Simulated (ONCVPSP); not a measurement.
**How hard is this Sr ONCV potential?**

ONCVPSP 4.0.1 input, shortened (lines: element, Z, core and valence counts, functional; n l f; lmax; l rc ep ncon nbas qcut; lloc lpopt rc5 dvloc0; l nproj debl; icmod fcfact rcfact), PBE, scalar-relativistic:

```
  Sr 38.00    7    2        4      upf
    1    0    2.00
    2    0    2.00
    2    1    6.00
    3    0    2.00
    3    1    6.00
    3    2   10.00
    4    0    2.00
    4    1    6.00
    5    0    1.50
    2
    0    3.40    0.00    4    7    1.60
    1    1.70    0.00    3    7    4.00
    2    2.85    0.43    5    9    3.80
    4    5    1.35    0.00
    0    3    4.00
    1    2    2.20
    2    2    1.50
    3    5.50    1.30
```

In the d channel the program set the typed energies aside and used -0.143, 1.357 Ha.

**Question.** For each optimised wave give the share of its norm inside rc, the residual kinetic energy above qcut (Ha) and the cutoffs (Ha) for errors of 10, 1, 0.1 and 0.01 mHa per electron.

**Answer.**

| wave | norm inside rc | residual KE | 10 mHa | 1 mHa | 0.1 mHa | 0.01 mHa |
| --- | --- | --- | --- | --- | --- | --- |
| 5s | 0.337 | 2.8e-03 | 0.8 | 1.9 | 8.1 | 10.2 |
| s projector 2 | 0.159 | 9.9e-01 | 12.0 | 15.3 | 18.2 | 25.3 |
| s projector 3 | 0.105 | 1.5e+00 | 17.4 | 21.3 | 25.4 | 35.4 |
| 4p | 0.647 | 4.9e-04 | 5.5 | 7.4 | 37.2 | 79.2 |
| p projector 2 | 0.075 | 7.6e-04 | 5.8 | 7.8 | 24.4 | 63.7 |
| d projector 1 | 0.525 | 1.1e-03 | 5.3 | 7.5 | 29.1 | 36.2 |
| d projector 2 | 0.249 | 1.5e-02 | 7.6 | 16.0 | 40.9 | 46.4 |

The occupied waves need 7.4 Ha and 37 Ha for 1 and 0.1 mHa. The cutoffs count occupied waves only; projector 3 of the s channel, the hardest unoccupied one, needs 21 Ha at the loose tolerance. Note: no bound ghost flagged; GHOST(+) flagged for s at 66.8 eV, s at 236.5 eV, d at 245.2 eV.

Timing: the ONCVPSP run behind this took 4.5 s (wall time) on one thread (processor not recorded).
